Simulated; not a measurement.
Harmonic frequencies (cm⁻¹) at PBE0-D4/def2-TZVP from the program: 93, 163, 186, 196, 370, 406, 412, 528, 571, 628, 854, 919, 947, 955, 987, 995, 1035, 1074, 1117, 1153, 1200, 1249, 1296, 1320, 1384, 1436, 1444, 1464, 1481, 1487, 1543, 1727, 2567, 2650, 3016, 3030, 3079, 3090, 3152, 3159, 3163, 3247.

Each molecule was computed in one conformer, which needn't be the lowest.

Which molecule is it?
A. `BN(C)CC=C`
B. `BN(B)CC=C`
C. `CC#[N+][BH-](C)C`
D. `BN(C=C)CC`

A.

Wall times of runs on species here: PBE0-D4/def2-TZVP vibrational analysis (4 runs), 3.9 to 5.9 min each. They ran on 4 threads of Arm Neoverse V1 or Arm Neoverse V2 (where recorded). Some shared hosts; development build.
